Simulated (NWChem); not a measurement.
```tsv
	SMILES	formula	geometry optimised at
A	[F][In]([F])[F]	InF3	PBE0/def2-SVP
B	[F][In]([F])[Cl]	InClF2	PBE0/def2-SVP
C	[F][In]([F])[I]	InIF2	PBE0/def2-SVP
D	[In]([Br])([F])[F]	InBrF2	PBE0/def2-SVP
```

**Question.** Rank by lowest singlet excitation energy, lowest first, as NWChem gives it at CAM-B3LYP/def2-SVPD, TDA; def2 core potentials past Kr.

**Answer.** C (4.06 eV), D (4.70 eV), B (5.21 eV), A (6.24 eV)
